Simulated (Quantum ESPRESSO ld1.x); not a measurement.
All-electron atom: Lr12+ in [Rn] 5f4.75 7s0.25 (fractional occupations, a model configuration).

Method: Dirac Kohn-Sham, Slater X-alpha with alpha = 1, spin-unpolarised, spherical densities, point nucleus; open shells are shared between the two j in proportion to 2j + 1; computed with ld1.x of Quantum ESPRESSO 7.5.

Energy parts (hartree):
| part | energy |
|---|---|
| total | -37990.56 |
| kinetic | 50551.55 |
| electron-nucleus | -100801.19 |
| Hartree | 13098.18 |
| exchange | -839.10 |

Orbitals (lengths in bohr, moments of r in powers of bohr; r(90%) holds 90 % of the orbital's charge):
orbital,occ.,eigenvalue (hartree),<r^2>,r(90%)
1s1/2,2,-5683.69,0.0001851,0.0214
2s1/2,2,-1121.64,0.002671,0.0749
2p1/2,2,-1086.19,0.001786,0.0641
2p3/2,4,-832.371,0.002937,0.0799
3s1/2,2,-301.208,0.01740,0.182
3p1/2,2,-285.035,0.01542,0.174
3p3/2,4,-224.655,0.02139,0.203
3d3/2,4,-200.306,0.01579,0.180
3d5/2,6,-188.983,0.01734,0.188
4s1/2,2,-89.0596,0.07861,0.378
4p1/2,2,-81.5082,0.07721,0.377
4p3/2,4,-64.7707,0.1020,0.432
4d3/2,4,-53.1847,0.09816,0.431
4d5/2,6,-50.2569,0.1055,0.446
4f5/2,6,-34.9689,0.09298,0.433
4f7/2,8,-34.1307,0.09627,0.440
5s1/2,2,-28.1157,0.3096,0.740
5p1/2,2,-24.9016,0.3257,0.763
5p3/2,4,-20.2679,0.4231,0.868
5d3/2,4,-15.5635,0.4822,0.938
5d5/2,6,-14.8429,0.5157,0.969
5f5/2,2.03571,-9.28679,0.6893,1.15
5f7/2,2.71429,-9.13251,0.7103,1.17
6s1/2,2,-10.6062,1.159,1.42
6p1/2,2,-9.38734,1.288,1.50
6p3/2,4,-8.13702,1.631,1.69
6d3/2,0,-6.43713,2.056,1.90
6d5/2,0,-6.25359,2.170,1.95
6f5/2,0,-4.39617,3.287,2.42
6f7/2,0,-4.35716,3.351,2.45
7s1/2,0.25,-5.34091,3.610,2.48
7p1/2,0,-4.83110,4.059,2.63
7p3/2,0,-4.36301,4.899,2.89

The highest occupied level is 7s1/2 at -145.33 eV. The configuration is held as typed, so some empty levels lie below it. Summed over all electrons, <r^2> = 27.05 bohr^2, which gives a Langevin (diamagnetic) susceptibility term of -21.4 x 10^-6 cm^3/mol. The density falls to 0.001 e/bohr^3 at r = 2.59 bohr.

Time and hardware: the run behind this needed 0.86 s on one thread (processor not recorded).
